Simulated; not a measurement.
Relaxation of C₂H₈B₂ (12 atoms, charge 0, multiplicity 1), to a largest force component of 0.015 eV/Å in at most 40 steps.

All numbers below come from an electronic-structure code, RKS r2SCAN-D4/STO-3G.

```xyz
12
Properties=species:S:1:pos:R:3:forces:R:3
B -0.987 1.375 -0.096 -2.91 3.32 -1.24
B -0.070 0.072 -0.010 1.68 -2.17 -0.37
C 0.574 -0.305 1.368 2.80 0.29 -0.22
C 0.250 -0.803 -1.312 2.68 -1.70 3.95
H -1.220 2.079 0.832 0.16 -0.17 -0.23
H -1.540 1.727 -1.136 0.66 -0.41 1.20
H -0.157 -0.480 2.144 -0.57 0.28 0.74
H 1.297 0.544 1.712 -1.66 -1.26 -0.45
H 1.224 -1.208 1.323 -0.42 0.33 0.01
H 0.976 -1.634 -0.928 -1.56 1.27 -1.35
H 0.805 -0.229 -2.031 -0.01 0.54 -1.11
H -0.646 -1.257 -1.684 -0.85 -0.32 -0.94
```

Question: Where does it end, and by what steps?

Answer: It converged. Limits of this set-up: minimal basis. After 12 steps the energy has fallen by 1.219 eV; H5 moved furthest, 1.22 Å.

```tsv
step	energy less start (eV)	largest force component (eV/Å)	accepted
0	0.0000	3.945	yes
1	-0.5520	1.404	yes
2	-0.5853	0.800	yes
3	-0.6984	0.405	yes
4	-0.7822	0.829	yes
5	-0.9148	0.765	yes
6	-1.0576	0.452	yes
7	-1.1600	0.188	yes
8	-1.2123	0.065	yes
9	-1.2136	0.246	yes
10	-1.2184	0.087	yes
11	-1.2191	0.033	yes
12	-1.2193	0.011	yes
```

```xyz
12
Properties=species:S:1:pos:R:3
B -1.024 1.407 -0.121
B -0.045 0.108 0.004
C 0.403 -0.452 1.417
C 0.494 -0.645 -1.282
H -0.605 2.507 -0.132
H -2.194 1.302 -0.202
H -0.265 -0.196 2.249
H 1.384 -0.001 1.643
H 0.556 -1.540 1.405
H 1.467 -1.127 -1.111
H 0.558 -0.025 -2.185
H -0.222 -1.456 -1.502
```

Whether the end is a true minimum wasn't checked by a vibrational analysis.

The run took 24 s on 1 CPU thread of a shared host.
